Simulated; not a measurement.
Values are calculated unless marked as measured or tabulated.
Q: These are the eigenvalues of the occupied orbitals of an atom or ion with whole-number occupations (hartree). Level of theory: Dirac Kohn-Sham, PBE, spin-unpolarised, spherical densities, point nucleus (a radial shooting solver on a logarithmic mesh with Libxc functionals).

orbital  eigenvalue
1s1/2     -3422.983
2s1/2     -618.0910
2p1/2     -594.0579
2p3/2     -503.7636
3s1/2     -150.8067
3p1/2     -139.9601
3p3/2     -119.6717
3d3/2     -102.0086
3d5/2     -97.72582
4s1/2     -35.89747
4p1/2     -31.16302
4p3/2     -26.12906
4d3/2     -18.45697
4d5/2     -17.51784
4f5/2      -7.53984
5s1/2      -7.34940
4f7/2      -7.31995
5p1/2      -5.67788
5p3/2      -4.66836
5d3/2      -2.29370
5d5/2      -2.16048
6s1/2      -1.45300
6p1/2      -1.03851
6p3/2      -0.89738
7s1/2      -0.46471

Which element is it, and in what charge state? The configuration may be excited. Open shells, if any, are shared by 2j + 1.

A: Z = 84, polonium, charge +2: Po2+ in [Xe] 4f14 5d9 6s2 6p2 7s1. The list shows which subshells hold electrons but not how many an open one holds; the 1s level, -3423 hartree, gives Z - s = 82.7 by -(Z - s)^2/2, which with screening and relativity narrows Z to a few neighbours, and the depths of the outer levels then fix element, charge and occupations together.

Cost: the run behind this took 0.22 s of wall time on one thread of AMD EPYC 7R43. The host was shared with other jobs, which can slow a run.
